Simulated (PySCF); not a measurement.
## Excitation energy of No by level of theory

No [Rn] 5f14 7s2 (1S) → No [Rn] 5f13 6d1 7s2 (high-spin determinant), as a difference of total energies. Calculation: PySCF 2.14, in cc-pVDZ-X2C (9s8p6d4f1g, 100 functions); the spin-free X2C one-electron Hamiltonian (Gaussian nucleus). Correlated levels: valence: [Xe] 4f14 5d10 frozen. The calculations carry no spin-orbit coupling.

```json
{"method": "UHF", "excitation energy (eV)": "4.676"}
{"method": "MP2 (valence)", "excitation energy (eV)": "7.496"}
{"method": "SCS-MP2 (valence)", "excitation energy (eV)": "7.147"}
{"method": "CCSD (valence)", "excitation energy (eV)": "6.407"}
{"method": "CCSD(T) (valence)", "excitation energy (eV)": "6.488"}
```

Q: How much does correlation contribute at CCSD(T) (valence)?

A: 6.488 − (4.676) = 1.812 eV, measured against UHF.

A first-order spin-orbit estimate (lowest level to lowest level, LS coupling) adds -0.781 eV.

One determinant can mix LS terms or lose the atom's symmetry, so its energy needn't be that of a pure term.
